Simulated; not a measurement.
A nudged elastic band was laid between two geometries of BrH + ClH3Si (7 atoms, charge 0, multiplicity 1).

Level of theory: RKS PBE-D4/def2-SVP.

- movable images: 7
- climbing image: yes
- spring: 5.0 eV/Å²
- optimiser: quadratic models (default)
- start path: through a guess of the saddle point
- force threshold: 0.05 eV/Å
- iteration limit: 60
- end points: relaxed

First end point:

```xyz
7
Properties=species:S:1:pos:R:3
Si -0.247 -0.285 -0.072
H -0.666 -0.363 1.363
Cl 1.856 -0.307 -0.147
H -0.728 0.979 -0.716
H -0.724 -1.484 -0.833
Br 1.212 2.683 2.026
H 1.817 1.622 1.251
```

Last end point:

```xyz
7
Properties=species:S:1:pos:R:3
Si -0.071 0.680 -0.505
H 1.339 -0.602 2.256
Cl 1.766 -0.256 -0.737
H -0.620 0.978 -1.865
H -0.968 -0.217 0.287
Br 0.161 2.607 0.591
H 0.914 -0.346 2.844
```

(1) Which bonds break or form, and what moves?

(2) Give the energies along the band, and the barrier.

(3) What is the geometry of the highest image?

The band took 18 iterations and of the order of 3 core-minutes.

## Answers

(1) Bonds broken: Si1–H2, Br6–H7. Bonds formed: Si1–Br6, H2–H7. BrH + ClH3Si becomes BrClH2Si + H2.

(2) The run converged. The highest image is number 4 of 0 to 8, 1.50 eV above the first end and 2.05 eV above the last; the last end lies 0.55 eV below the first. Neighbouring images differ by up to 1.8 eV, so the band resolves the path poorly. A vibrational analysis at the climbing image gives one clearly imaginary mode, 850i cm⁻¹: a first-order saddle point. The orbitals stay closed-shell, which can raise the energy where a bond breaks towards radicals; this wasn't checked here.

```json
{"image": "0", "path coordinate (Å)": "0.00", "energy (eV)": "0.00", "Si1–H2 (Å)": "1.50", "Br6–H7 (Å)": "1.45", "Si1–Br6 (Å)": "3.92"}
{"image": "1", "path coordinate (Å)": "0.84", "energy (eV)": "0.09", "Si1–H2 (Å)": "1.50", "Br6–H7 (Å)": "1.44", "Si1–Br6 (Å)": "4.00"}
{"image": "2", "path coordinate (Å)": "1.68", "energy (eV)": "0.14", "Si1–H2 (Å)": "1.51", "Br6–H7 (Å)": "1.44", "Si1–Br6 (Å)": "3.90"}
{"image": "3", "path coordinate (Å)": "2.51", "energy (eV)": "0.45", "Si1–H2 (Å)": "1.53", "Br6–H7 (Å)": "1.47", "Si1–Br6 (Å)": "3.29"}
{"image": "4", "path coordinate (Å)": "3.35", "energy (eV)": "1.50", "Si1–H2 (Å)": "1.72", "Br6–H7 (Å)": "1.79", "Si1–Br6 (Å)": "2.70"}
{"image": "5", "path coordinate (Å)": "4.94", "energy (eV)": "-0.33", "Si1–H2 (Å)": "2.77", "Br6–H7 (Å)": "2.55", "Si1–Br6 (Å)": "2.25"}
{"image": "6", "path coordinate (Å)": "6.53", "energy (eV)": "-0.54", "Si1–H2 (Å)": "4.07", "Br6–H7 (Å)": "3.18", "Si1–Br6 (Å)": "2.23"}
{"image": "7", "path coordinate (Å)": "8.12", "energy (eV)": "-0.54", "Si1–H2 (Å)": "4.01", "Br6–H7 (Å)": "3.14", "Si1–Br6 (Å)": "2.23"}
{"image": "8", "path coordinate (Å)": "9.71", "energy (eV)": "-0.55", "Si1–H2 (Å)": "3.36", "Br6–H7 (Å)": "3.79", "Si1–Br6 (Å)": "2.23"}
```

(3) 
```xyz
7
Properties=species:S:1:pos:R:3:forces:R:3
Si 0.259 0.128 -0.036 0.01 0.00 0.00
H -0.428 0.116 1.539 0.00 0.00 0.00
Cl 2.098 -0.261 -0.932 -0.01 0.00 0.00
H -0.616 1.124 -0.715 0.00 0.00 0.00
H -0.327 -1.259 -0.091 0.00 0.00 0.00
Br 1.388 2.121 1.398 0.00 0.00 0.00
H 0.146 0.875 1.708 0.00 0.00 0.00
```

Run time: 100 s on 2 threads of Intel(R) Xeon(R) Platinum 8488C (Sapphire Rapids), on a shared host, peak memory 0.15 GiB.
